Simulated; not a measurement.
Q: The mean radii <r> (bohr) of the occupied orbitals of an atom or ion are listed with their occupations. All-electron calculation, scalar-relativistic Kohn-Sham, r2SCAN, spin-polarised, spherical densities, finite nucleus; meta-GGA in the generalised Kohn-Sham scheme; Fermi nuclear charge, rms radius of each element as measured or else 0.836 A^(1/3) + 0.57 fm. Program: a radial shooting solver on a logarithmic mesh with Libxc functionals.

orbital  occ.      <r>
1s up       1  0.01388
1s down     1  0.01388
2s up       1  0.05824
2s down     1  0.05823
2p up       3  0.05410
2p down     3  0.05409
3s up       1   0.1488
3s down     1   0.1487
3p up       3   0.1522
3p down     3   0.1521
3d up       5   0.1380
3d down     5   0.1380
4s up       1   0.3017
4s down     1   0.3019
4p up       3   0.3158
4p down     3   0.3163
4d up       5   0.3144

Name the element and its charge. Open shells, if any, are filled with parallel spins first.

A: Z = 91, protactinium, charge +50: Pa50+ in [Kr] 4d5. The 1s radius gives Z: for a bare nucleus <r> = (2 gamma + 1)/(2Z) with gamma = sqrt(1 - (Z/c)^2), 0.01371 bohr for Z = 91, and screening makes it slightly larger (0.01388 here). The occupations add up to 41, and the charge is Z minus that.

The run behind this took 0.17 s (wall time) on one thread (processor not recorded).
